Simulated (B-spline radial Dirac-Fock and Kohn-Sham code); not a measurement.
Electron momentum distribution of Bk⁹⁴⁺: Compton profiles

System: Bk⁹⁴⁺, 1s2 2s1.

Input file task.json (cfg lists n, l and occupation; rrms is the nuclear radius in fm):

```json
{"items": [{
  "Z": 97,
  "q": 94,
  "cfg": [[1, 0, 2], [2, 0, 1]],
  "A": 247,
  "rrms": 5.8153,
  "do": ["scatter"],
  "s": [0.0, 0.03, 0.04, 0.05, 0.07, 0.08, 0.11, 0.13, 0.17, 0.21, 0.26, 0.33, 0.42, 0.53, 0.66, 0.83, 1.05, 1.32, 1.66, 2.09, 2.63, 3.32, 4.17],
  "pz": [0, 0.1, 0.14, 0.2, 0.27, 0.38, 0.54, 0.75, 1.1, 1.5, 2.1, 2.9, 4.1, 5.7, 7.9, 11.0, 16.0, 22.0, 31.0, 43.0, 60.0],
  "hv_scatter": [2000, 8047.8, 10000, 17479.3, 30000, 100000, 500000, 1000000]
}]}
```

Run with: `python xray_run.py task.json out`

Model: the impulse approximation on Dirac-Fock densities. Program: a radial B-spline solver. pz is in atomic units of momentum; subshell profiles are per electron, for a selection of subshells; open shells are spread over both j values by their weights.

| pz | J total | J 1s1/2 | J 2s1/2 |
| --- | --- | --- | --- |
| 7.9 | 0.03361 | 0.00668 | 0.0203 |
| 11 | 0.03091 | 0.00659 | 0.0177 |
| 16 | 0.02593 | 0.00639 | 0.0131 |
| 22 | 0.02024 | 0.00607 | 0.00809 |
| 31 | 0.01417 | 0.00549 | 0.00320 |
| 43 | 0.01013 | 0.00460 | 0.000939 |
| 60 | 0.007361 | 0.00338 | 0.000604 |

Problem. What is the peak value J(0), and which subshell contributes most to it?

Solution. J(0) = 0.03693. The 2s1/2 subshell gives the largest part, 63 %.

Mean momentum ⟨p⟩ by subshell (a.u.): 1s1/2 124, 2s1/2 46.2.

Values without a named source are computed, but for edge energies of neutral atoms, which are taken from tables.
